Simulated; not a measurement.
Polarisability of the fluorine ion F+, [He] 2s2 2p4, at imaginary frequency. All-electron calculation, non-relativistic Kohn-Sham, LB94 model potential, spin-polarised, spherical densities, point nucleus; open shells are filled with parallel spins first. Program: a radial shooting solver on a logarithmic mesh with Libxc functionals. Response by self-consistent Sternheimer equations with the Hartree and adiabatic LDA kernel.

w (hartree),alpha1(iw) (bohr^3)
0.00266,1.794
0.0143,1.794
0.0360,1.792
0.0697,1.787
0.118,1.775
0.186,1.747
0.280,1.692
0.413,1.593
0.605,1.432
0.892,1.196
1.35,0.8960
2.12,0.5720
3.59,0.2891
6.94,0.1024
17.5,0.01978

Static values: alpha1 = 1.794 bohr^3 (0.2659 angstrom^3; uncoupled 2.231). C6 = 3.294, triple-dipole C9 = 4.193 atomic units. One-pole (London) frequency 4 C6 / (3 alpha1^2) = 1.364 hartree, against 1.280 for minus the highest occupied eigenvalue.

Timing: the calculation behind this needed 0.34 s on one thread (processor not recorded).
